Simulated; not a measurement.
All-electron atom: neutral livermorium in [Rn] 5f14 6d10 7s2 7p4 (a chosen configuration; the ground configuration is not known).

Method: scalar-relativistic Kohn-Sham, OLYP, spin-unpolarised, spherical densities, point nucleus; computed with a radial shooting solver on a logarithmic mesh with Libxc functionals.

Energy parts (hartree):
part                        energy
total                  -51921.7238
kinetic                 73411.0038
electron-nucleus      -142719.9274
Hartree                 18137.4039
exchange-correlation     -750.2040

Orbitals (lengths in bohr, moments of r in powers of bohr; <r^-3> diverges for s and p1/2; r(max) is where P^2 peaks; r(90%) holds 90 % of the orbital's charge):
orbital,occ.,eigenvalue (hartree),<r^-3>,r(90%),r(max),<1/r>
1s,2,-7887.001,-,0.0174,0.004630,215.8
2s,2,-1638.290,-,0.0605,0.03146,50.55
2p,6,-1180.189,138900,0.0654,0.03034,32.96
3s,2,-442.8803,-,0.148,0.09219,17.60
3p,6,-321.6727,37160,0.168,0.1030,12.92
3d,10,-256.8820,3063,0.160,0.08572,11.54
4s,2,-129.1673,-,0.305,0.2051,7.607
4p,6,-90.16667,10970,0.352,0.2348,5.903
4d,10,-65.56037,856.6,0.372,0.2379,5.257
4f,14,-43.40870,201.2,0.362,0.1996,4.884
5s,2,-35.05220,-,0.588,0.4070,3.603
5p,6,-21.98043,3229,0.696,0.4749,2.845
5d,10,-12.88095,225.7,0.794,0.5210,2.437
5f,14,-4.64448,40.72,0.953,0.5655,2.022
6s,2,-7.16999,-,1.17,0.7933,1.673
6p,6,-3.47570,714.9,1.48,0.9730,1.265
6d,10,-0.97246,33.71,2.06,1.213,0.9248
7s,2,-0.80874,-,2.76,1.716,0.6717
7p,4,-0.18079,66.40,4.58,2.485,0.4154

The highest occupied level is 7p at -4.920 eV. Summed over all electrons, <r^2> = 96.97 bohr^2, which gives a Langevin (diamagnetic) susceptibility term of -76.8 x 10^-6 cm^3/mol.

Cost: the calculation behind this took 0.3 s of wall time on one thread (processor not recorded).
